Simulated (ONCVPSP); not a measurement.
**americium (Am): ONCV pseudisation with BLYP, scalar-relativistic reference atom.**

* Element: Am (Z = 95)
* Generator: ONCVPSP 4.0.1
* Type: optimised norm-conserving Vanderbilt (ONCV)
* Functional: BLYP
* Relativity: scalar-relativistic
* Frozen core: [Xe] 4f14 5d10 5f7
* Valence charge: 10
* Reference configuration: 6s2 6p6 7s2
* Partial waves: 6s+7s: rc 1.85 bohr, ncon 4, nbas 8, qcut 5.6 1/bohr, 2 projectors; 6p: rc 1.80 bohr, ncon 4, nbas 9, qcut 4.3 1/bohr, 2 projectors, debl 2.2 Ha; d scattering state at 0.44 Ha: rc 1.45 bohr, ncon 5, nbas 8, qcut 7.6 1/bohr, 2 projectors, debl 1.5 Ha
* Local potential: polynomial inside 1.25 bohr (lpopt 5, dvloc0 6 Ha)
* Core correction: none

Does this generation succeed?

No. ONCVPSP 4.0.1 stopped with "ERROR pspot: first pseudo wave function has node, program will stop": the optimised pseudo-wave of the first projector has a node, so the radial equation cannot be inverted for a potential. It happened in the d channel.

Run time: the ONCVPSP run behind this lasted 1.7 s of wall time on one thread (processor not recorded).
